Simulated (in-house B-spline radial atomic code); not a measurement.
## BLYP excitations of Lr3+

Method: BLYP. Computed with an all-electron radial atomic-structure program (B-spline basis): linear response of the closed shell [Rn] 5f14 with the functional's adiabatic kernel; scalar-relativistic (spin-free one-electron X2C), finite nucleus, no spin-orbit coupling, no double excitations, S, P, D and F terms only; shells from n = 4 respond. Only terms of natural parity with L up to 3 were computed.

Spin-orbit coupling is strong here, so these LS terms don't match observed levels.

Command:
```bash
python run_td.py task.json out
```
Settings (radii: box in bohr, nucleus in fm):
```
Z                        103
electrons                100
configuration            [Rn] 5f14
hamiltonian              x2c
method                   b88,lyp
box_radius               23.08
rms_radius               5.94651
intervals                71
```

Run time, properties included: 4 s on 1 thread of Intel(R) Xeon(R) 6975P-C (Granite Rapids), with other jobs on the host.

The lowest states, in the order of their Tamm-Dancoff energies; the method's threshold (minus the highest occupied level) is 37.08 eV. Labels give the largest channel, * marks a mixed state, and oscillator strengths are full-response dipole values. Semilocal kernels can invert the small singlet-triplet splittings of Rydberg terms. Energies in eV:

```csv
state,full response,Tamm-Dancoff,oscillator strength
5f → 7s 3F,11.224,11.230,-
5f → 7s 1F,11.401,11.404,-
5f → 6d 3P,12.789,12.834,-
5f → 6d 3F,13.083,13.103,-
5f → 6d 1F,13.624,13.639,-
5f → 6d 1P,14.921,15.290,0.326
5f → 7p 3D,18.983,18.987,-
5f → 7p 1D,19.255,19.269,-
5f → 8s 3F,?,?,-
5f → 8s 1F,25.513,25.513,-
5f → 7d 3P,26.584,26.592,-
5f → 7d 3F,26.638,26.642,-
5f → 7d 1F,26.740,26.742,-
5f → 7d 1P,26.923,26.959,0.00113
5f → 6f 3S,27.673,27.678,-
5f → 6f 3D,27.746,27.747,-
5f → 6f 1D,27.852,27.859,-
5f → 8p 3D,28.105,28.106,-
5f → 8p 1D,28.188,28.192,-
5f → 6f 1S,28.498,28.609,-
6p → 7s 3P,29.610,29.626,-
6p → 7s 1P,?,?,?
```

Q: Where does 6p → 7s 1P lie?

A: At 30.24 eV in full response, 30.27 eV in Tamm-Dancoff, oscillator strength 0.393.

Q: Where does 5f → 8s 3F lie?

A: At 25.469 eV in full response, 25.470 eV in Tamm-Dancoff.

Q: How large is the singlet-triplet splitting of 5f → 7s (F terms) in Tamm-Dancoff?

A: 0.174 eV, from the unrounded values.

Q: What polarisabilities and dispersion coefficient does the method give?

A: Dipole 5.988 bohr³, quadrupole 11.75 bohr⁵, C6 40.8 hartree·bohr⁶ for two such species.
